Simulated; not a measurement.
Values are calculated unless marked as measured or tabulated.
Species: Pu3+. Configuration: [Rn] 5f5.

Level of theory: scalar-relativistic Kohn-Sham, BLYP, spin-polarised, spherical densities, finite nucleus; open shells are filled with parallel spins first (spin-orbit coupling, left out, can overturn this in heavy ions); Fermi nuclear charge, rms radius 5.8948 fm (a radial shooting solver on a logarithmic mesh with Libxc functionals).

Energy parts (eV):
total: -804072.29
kinetic: 952915.51
electron-nucleus: -2039683.13
Hartree: 296059.64
exchange-correlation: -13364.31

Orbitals (lengths in bohr, moments of r in powers of bohr; r(max) is where P^2 peaks; r(90%) holds 90 % of the orbital's charge):
orbital,occ.,eigenvalue (eV),<r^4>,<r^2>,r(max),r(90%)
1s up,1,-122211.6,1.747e-07,0.0002464,0.007817,0.0245
1s down,1,-122211.6,1.747e-07,0.0002464,0.007817,0.0245
2s up,1,-23063.72,0.00002367,0.003669,0.04673,0.0868
2s down,1,-23063.70,0.00002366,0.003669,0.04673,0.0868
2p up,3,-19035.04,0.00002199,0.003316,0.04016,0.0851
2p down,3,-19035.02,0.00002199,0.003316,0.04016,0.0851
3s up,1,-5883.510,0.0008333,0.02350,0.1324,0.210
3s down,1,-5882.986,0.0008332,0.02350,0.1324,0.210
3p up,3,-4770.425,0.001009,0.02540,0.1357,0.221
3p down,3,-4769.878,0.001009,0.02539,0.1357,0.221
3d up,5,-3832.680,0.0007811,0.02119,0.1110,0.208
3d down,5,-3832.253,0.0007810,0.02118,0.1110,0.208
4s up,1,-1536.880,0.01665,0.1080,0.2945,0.442
4s down,1,-1536.534,0.01665,0.1080,0.2945,0.442
4p up,3,-1173.350,0.02335,0.1267,0.3157,0.482
4p down,3,-1173.062,0.02334,0.1267,0.3157,0.482
4d up,5,-817.3624,0.02916,0.1378,0.3185,0.512
4d down,5,-817.0459,0.02912,0.1378,0.3186,0.511
4f up,7,-444.1333,0.03245,0.1354,0.2754,0.526
4f down,7,-443.6281,0.03235,0.1353,0.2755,0.526
5s up,1,-364.8644,0.2928,0.4574,0.6087,0.902
5s down,1,-363.1486,0.2903,0.4555,0.6080,0.900
5p up,3,-251.3166,0.4853,0.5836,0.6774,1.03
5p down,3,-249.0628,0.4807,0.5806,0.6761,1.02
5d up,5,-134.3405,0.9778,0.8057,0.7631,1.22
5d down,5,-131.5820,0.9714,0.8020,0.7609,1.22
5f up,5,-29.2276,7.905,1.991,0.9811,2.04
5f down,0,-26.4664,9.359,2.119,0.9803,2.12
6s up,1,-76.1286,6.715,2.172,1.285,1.98
6s down,1,-73.4359,6.964,2.206,1.289,2.00
6p up,3,-48.3395,15.54,3.259,1.532,2.45
6p down,3,-46.3001,16.61,3.358,1.545,2.49
6d up,0,-23.1749,72.83,6.877,2.110,3.63
6d down,0,-22.1847,82.31,7.300,2.162,3.74
7s up,0,-23.0108,171.0,11.10,2.946,4.44
7s down,0,-22.4906,182.7,11.48,2.998,4.52

The highest occupied level is 5f up at -29.228 eV. The density falls to 0.001 e/bohr^3 at r = 3.53 bohr. Spin moment in Bohr magnetons: 5. The spin density at the nucleus is -15.82 e/bohr^3 (1s 0.04, 2s -1.68, 3s -12.99, 4s 12.58, 5s -54.02, 6s 40.25). For comparison, the ionisation energy in NIST's Atomic Spectra Database is 35.0 eV (semi-empirical). In exact Kohn-Sham theory the highest level is minus the ionisation energy, but local and semilocal functionals leave it too shallow, through self-interaction and a potential that decays too fast; potentials with the right tail come closer. The electron density at the nucleus is 8.029e+06 e/bohr^3 (large components only). Summed over all electrons, <r^2> = 51.32 bohr^2, which gives a Langevin (diamagnetic) susceptibility term of -40.6 x 10^-6 cm^3/mol.

The run behind this took 0.39 s of wall time on one thread of Intel Xeon Platinum 8488C. The host was shared with other jobs.
